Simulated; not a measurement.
The numbers below are computed, except where a source is named.
Fr+, 86 electrons, occupied as [Rn] (the NIST ground configuration). Level of theory: Dirac Kohn-Sham, LDA (Slater exchange, Perdew-Wang correlation), spin-unpolarised, spherical densities, point nucleus; speed of light set to 171.295 atomic units (1.25 times the physical value, a model run) (a radial shooting solver on a logarithmic mesh with Libxc functionals).

Unscreened Slater integrals over Kohn-Sham orbitals (cm^-1). Large and small components are both included.

integral,value
"F0(6p3/2,6p3/2)",85759
"F2(6p3/2,6p3/2)",46548
"F0(6p3/2,6p1/2)",88872
"G2(6p3/2,6p1/2)",47504
"F0(6p3/2,6s1/2)",94266
"G1(6p3/2,6s1/2)",59174
"F0(6p3/2,5d5/2)",106070
"F2(6p3/2,5d5/2)",32693
"G1(6p3/2,5d5/2)",9787.5
"G3(6p3/2,5d5/2)",9155.7
"F0(6p1/2,6p1/2)",92474
"F0(6p1/2,6s1/2)",98816
"G1(6p1/2,6s1/2)",66661
"F0(6p1/2,5d5/2)",113250
"G3(6p1/2,5d5/2)",11909
"F0(6s1/2,6s1/2)",107060
"F0(6s1/2,5d5/2)",127690
"G2(6s1/2,5d5/2)",20482
"F0(5d5/2,5d5/2)",190210
"F2(5d5/2,5d5/2)",100550
"F4(5d5/2,5d5/2)",68016

Cost: the calculation behind this took 0.2 s of wall time on one thread (processor not recorded).
